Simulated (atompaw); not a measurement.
PBE PAW (atompaw) dataset for Pm, scalar-relativistic all-electron reference.

atompaw 4.2.0.5 input, output lines left out:

```
Pm 61
GGA-PBE scalarrelativistic loggrid 2001 logderivrange -5 5 251
6 6 5 4 0 0
6 0 1.5
6 1 0
5 2 1.5
4 3 4
0 0 0
c
c
c
c
v
v
c
c
c
v
v
c
c
v
c
2
2.85 2.35 2.35 1.45
n
n
y
0.35
n
custom polynom gramschmidtortho sinc
bessel
1.70
2.30
2.15
2.45
2.85
2.85
```

Question: Does the generator finish with these settings?

Answer: No. atompaw 4.2.0.5 stopped with "atompaw: The overlap operator has at least one negative eigenvalue!": the overlap operator built from these waves and projectors is not positive definite.

Run time: the atompaw run behind this lasted 8.7 s of wall time on one thread (processor not recorded).
